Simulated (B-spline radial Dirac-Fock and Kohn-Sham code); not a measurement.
# Electron momentum distribution of Md¹⁹⁺: Compton profiles

System: the Md¹⁹⁺ ion in the configuration 1s2 2s2 2p6 3s2 3p6 3d10 4s2 4p6 4d10 4f14 5s2 5p6 5d10 5f2 6s2.

The run's input, task.json:

```json
{"items": [{
  "Z": 101,
  "q": 19,
  "cfg": [[1, 0, 2], [2, 0, 2], [2, 1, 6], [3, 0, 2], [3, 1, 6], [3, 2, 10], [4, 0, 2], [4, 1, 6], [4, 2, 10], [4, 3, 14], [5, 0, 2], [5, 1, 6], [5, 2, 10], [5, 3, 2], [6, 0, 2]],
  "A": 258,
  "rrms": 5.8921,
  "do": ["scatter"],
  "s": [0.0, 0.06, 0.08, 0.1, 0.13, 0.16, 0.2, 0.25, 0.32, 0.4, 0.5, 0.63, 0.79, 0.99, 1.24, 1.56, 1.96, 2.46, 3.09, 3.89, 4.88, 6.13, 7.71],
  "pz": [0, 0.1, 0.14, 0.21, 0.3, 0.43, 0.62, 0.89, 1.3, 1.8, 2.6, 3.8, 5.5, 7.9, 11.0, 16.0, 24.0, 34.0, 49.0, 70.0, 100.0],
  "hv_scatter": [2000, 10000, 20000, 30000, 100000, 200000, 500000, 1000000]
}]}
```

Command: `python xray_run.py task.json out`

Model: the impulse approximation on configuration-average Dirac-Fock orbitals. Program: a radial finite-basis atomic code. pz is in atomic units of momentum; subshell profiles are per electron, for a selection of subshells; open shells are spread over both j values by their weights.

| pz | J total | J 3p1/2 | J 4s1/2 | J 5s1/2 | J 6s1/2 |
| --- | --- | --- | --- | --- | --- |
| 0 | 5.429 | 0.0293 | 0.0979 | 0.187 | 0.323 |
| 0.21 | 5.407 | 0.0293 | 0.0977 | 0.186 | 0.313 |
| 0.3 | 5.384 | 0.0293 | 0.0975 | 0.184 | 0.304 |
| 0.43 | 5.340 | 0.0293 | 0.0970 | 0.181 | 0.286 |
| 0.62 | 5.253 | 0.0293 | 0.0960 | 0.173 | 0.252 |
| 0.89 | 5.100 | 0.0293 | 0.0939 | 0.160 | 0.195 |
| 1.3 | 4.852 | 0.0293 | 0.0896 | 0.134 | 0.115 |
| 1.8 | 4.572 | 0.0293 | 0.0826 | 0.0989 | 0.0610 |
| 2.6 | 4.116 | 0.0293 | 0.0687 | 0.0530 | 0.0477 |
| 3.8 | 3.228 | 0.0291 | 0.0466 | 0.0248 | 0.0294 |
| 5.5 | 2.263 | 0.0285 | 0.0230 | 0.0221 | 0.00795 |
| 7.9 | 1.631 | 0.0265 | 0.0113 | 0.00986 | 0.00542 |
| 11 | 1.055 | 0.0218 | 0.0105 | 0.00313 | 0.00115 |
| 16 | 0.5505 | 0.0124 | 0.00467 | 0.00206 | 0.000759 |
| 24 | 0.2460 | 0.00308 | 0.00108 | 0.000316 | 0.000107 |
| 34 | 0.1104 | 0.00106 | 0.000802 | 0.000240 | 7.97e-05 |
| 49 | 0.04268 | 0.000933 | 0.000145 | 4.49e-05 | 1.51e-05 |
| 70 | 0.01610 | 0.000443 | 3.23e-05 | 8.99e-06 | 2.93e-06 |
| 100 | 0.006141 | 0.000126 | 2.74e-05 | 7.65e-06 | 2.49e-06 |

J(0) = 5.429. The 5d5/2 subshell gives the largest part, 12 %.

Mean momentum ⟨p⟩ by subshell (a.u.): 1s1/2 135, 2s1/2 47.9, 2p1/2 61.5, 2p3/2 46.2, 3s1/2 23.2, 3p1/2 27.6, 3p3/2 23.0, 3d3/2 27.6, 3d5/2 26.4, 4s1/2 12.5, 4p1/2 14.1, 4p3/2 12.3, 4d3/2 13.9, 4d5/2 13.4, 4f5/2 14.8, 4f7/2 14.6, 5s1/2 6.69, 5p1/2 7.23, 5p3/2 6.43, 5d3/2 6.84, 5d5/2 6.61, 5f5/2 6.58, 5f7/2 6.50, 6s1/2 3.94.

Values without a named source are computed, but for edge energies of neutral atoms, which are taken from tables.
